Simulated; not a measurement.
The numbers below are computed, except where a source is named.
Species: Bh+. Configuration: [Rn] 5f14 6d4 7s2. Code: a radial shooting solver on a logarithmic mesh with Libxc functionals. Model: scalar-relativistic Kohn-Sham, PBE, spin-unpolarised, spherical densities, finite nucleus; Fermi nuclear charge, rms radius 5.97 fm (estimated from 0.836 A^(1/3) + 0.57 fm).

Local quantities along the radius. ELF = 1/(1 + alpha^2) is the electron localisation function; alpha = (tau - tau_W)/tau_unif compares the Pauli kinetic energy density with that of the uniform gas. tau is taken from the large components.

r (bohr)	ELF	alpha
0.0005463	1.000	0.01267
0.0006411	1.000	0.01386
0.0007464	1.000	0.01520
0.0008759	1.000	0.01691
0.00102	1.000	0.01887
0.001197	1.000	0.02142
0.001393	0.999	0.02444
0.001635	0.999	0.02848
0.001903	0.999	0.03344
0.002233	0.998	0.04032
0.0026	0.998	0.04912
0.003051	0.996	0.06189
0.003552	0.994	0.07902
0.004168	0.989	0.1052
0.004852	0.980	0.1423
0.005694	0.961	0.2021
0.006629	0.922	0.2902
0.007779	0.841	0.4346
0.009056	0.709	0.6403
0.01063	0.535	0.9328
0.01237	0.399	1.227
0.0144	0.337	1.402
0.0169	0.360	1.334
0.01968	0.457	1.089
0.02309	0.599	0.8184
0.02688	0.706	0.6461
0.03155	0.752	0.5744
0.03673	0.725	0.6152
0.0431	0.609	0.8009
0.05017	0.446	1.115
0.05888	0.349	1.365
0.06854	0.401	1.222
0.08044	0.563	0.8801
0.09364	0.681	0.6851
0.1099	0.678	0.6884
0.1279	0.536	0.9304
0.1501	0.353	1.354
0.1748	0.367	1.313
0.2051	0.565	0.8783
0.2388	0.696	0.6613
0.2802	0.676	0.6925
0.3262	0.494	1.013
0.3797	0.302	1.521
0.4456	0.371	1.301
0.5188	0.581	0.8487
0.6088	0.643	0.7445
0.7087	0.580	0.8506
0.8317	0.491	1.018
0.9682	0.462	1.080
1.136	0.485	1.030
1.323	0.493	1.013
1.552	0.442	1.123
1.807	0.371	1.301
2.121	0.342	1.388
2.469	0.368	1.310
2.897	0.401	1.222
3.373	0.376	1.289
3.958	0.268	1.653
4.608	0.133	2.554
5.407	0.038	5.045
6.295	0.007	12.15
7.387	0.001	40.13
8.6	0.000	165.5

On this mesh the ELF has minima near r = 0.014, 0.059, 0.15, 0.38, 2.1 bohr, which separate the shells, and maxima near 0.032 (0.75), 0.094 (0.68), 0.24 (0.70), 0.61 (0.64), 1.3 (0.49), 2.9 (0.40).

The calculation behind this took 0.25 s on one thread of Arm Neoverse N1. The host was shared with other jobs.
